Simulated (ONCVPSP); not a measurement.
## Configuration tests for Pd (Z = 46) (ONCV)

ONCVPSP 4.0.1 input, shortened (lines: element, Z, core and valence counts, functional; n l f; lmax; l rc ep ncon nbas qcut; lloc lpopt rc5 dvloc0; l nproj debl; icmod fcfact rcfact), PBE, scalar-relativistic:

```
  Pd 46.00    6    3        4      upf
    1    0    2.00
    2    0    2.00
    2    1    6.00
    3    0    2.00
    3    1    6.00
    3    2   10.00
    4    0    2.00
    4    1    6.00
    4    2    8.50
    2
    0    1.45    0.00    3    6    7.80
    1    1.25    0.00    3    6   12.80
    2    1.85    0.00    4    9   10.10
    4    4    1.15    2.00
    0    2    1.40
    1    2    1.60
    2    2    3.50
    0    0.00    0.00
```

In the s channel the program set the typed energies aside and used -3.797, 0.250 Ha. In the p channel the program set the typed energies aside and used -2.537, 0.250 Ha.

Energies are relative to the spin-unpolarised reference configuration 4s2 4p6 4d8.5; without spin polarisation the order of configurations can differ from experiment.

```json
{"valence configuration": "4s2 4p6 4d10", "charge": "0", "ΔE all-electron (eV)": "-17.935", "error AE − PS (meV)": "+0.5"}
{"valence configuration": "4s2 4p6 4d9", "charge": "+1", "ΔE all-electron (eV)": "-8.819", "error AE − PS (meV)": "+0.6"}
{"valence configuration": "4s2 4p6 4d8", "charge": "+2", "ΔE all-electron (eV)": "11.999", "error AE − PS (meV)": "-0.8"}
{"valence configuration": "4s2 4p6 4d9 5p1", "charge": "0", "ΔE all-electron (eV)": "-12.696", "error AE − PS (meV)": "+1.4"}
```

Levels in the configuration 4s2 4p6 4d9:

```csv
level,all-electron (eV),pseudo (eV)
4s,-96.681,-96.683
4p,-62.465,-62.468
4d,-14.614,-14.614
```

The ONCVPSP run behind this took 3.5 s of wall time on one thread (processor not recorded).
